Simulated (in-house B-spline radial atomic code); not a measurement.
**Ionising Po45+ with different functionals**

Computed with a B-spline radial code for spherical atoms: scalar-relativistic (spin-free X2C) Hamiltonian, Fermi nucleus of rms radius 5.5628 fm, spin-polarised at highest spin, spherical fractional occupations for the functionals. The ionisation energy is the difference of two self-consistent energies, [Kr] 4d3 → [Kr] 4d2, without Breit or QED terms; ε is the level of the shell that loses the electron (its least bound occupied spin orbital). There is no spin-orbit coupling in this Hamiltonian.

Hybrids are left out here: with spherical fractional occupations of an open shell their exact exchange keeps a self-interaction that integer-occupation calculations don't have.

| method | rung | ΔSCF (eV) | -ε(4d) (eV) |
| --- | --- | --- | --- |
| LDA VWN5 | LDA | 2331.3 | 2298.9 |
| LDA PW92 | LDA | 2331.3 | 2298.9 |
| PBEsol | GGA | 2331.3 | 2299.0 |
| SCAN | meta-GGA | 2331.8 | 2300.0 |
| TPSS | meta-GGA | 2331.3 | 2299.1 |

Question: Among the functionals, which spreads more, the ΔSCF values or the orbital energies?

Answer: The orbital energies: ΔSCF values span about 0.6 eV and the orbital energies 1.1 eV.

Question: How do they compare with the NIST value?

Answer: NIST lists 2345 eV ± 4 (tabulated theory, ground level to ground level). Errors run from -13.7 to -13.2 eV. The correlated functionals all miss on the same side by more than they spread, so the cause is common to them (spin-orbit coupling, Breit-QED terms, multiplet and fine-structure energies, or a listed next ion that isn't the cheapest removal here) and closeness doesn't rank the functionals.

Run times: 5 timed runs behind this needed 0.18 to 0.33 s of wall time each (median 0.26 s), on one thread (processor not recorded).
